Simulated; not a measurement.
CH$_{5}$ClGeS (`[CH3][GeH]([SH])[Cl]`), relaxed with RKS PBE0-D4/def2-TZVP from a PBE-D4/def2-SVP geometry. The force threshold is 0.005 eV/Å; the program also tests the step.

Charge 0, multiplicity 1.

Start:

```xyz
9

C    -0.553   -0.154   -1.118
Ge   -0.049    0.518    0.648
S     2.103    0.127    1.118
Cl   -1.342   -0.497    2.099
H     0.062    0.343   -1.893
H    -1.625    0.054   -1.301
H    -0.387   -1.247   -1.160
H    -0.239    2.041    0.847
H     2.031   -1.185    0.759
```

| step | energy (eV) | largest force (eV/Å) | largest move (Å) |
| --- | --- | --- | --- |
| 1 | -80982.0891 | 0.605 | 0.000 |
| 2 | -80982.1218 | 0.136 | 0.038 |
| 3 | -80982.1226 | 0.084 | 0.046 |
| 4 | -80982.1245 | 0.026 | 0.035 |
| 5 | -80982.1246 | 0.007 | 0.014 |
| 6 | -80982.1246 | 0.005 | 0.004 |
| 7 | -80982.1246 | 0.001 | 0.002 |

End:

```xyz
9

C    -0.546   -0.155   -1.106
Ge   -0.048    0.516    0.642
S     2.075    0.117    1.119
Cl   -1.328   -0.483    2.074
H     0.064    0.325   -1.872
H    -1.600    0.056   -1.291
H    -0.389   -1.233   -1.141
H    -0.246    2.023    0.849
H     2.018   -1.166    0.726
```

It took 9 s on 2 threads of an AMD EPYC 7R13 on a shared host and a share of an NVIDIA H100 80 GB, with 0.9 GiB of host memory at the peak.
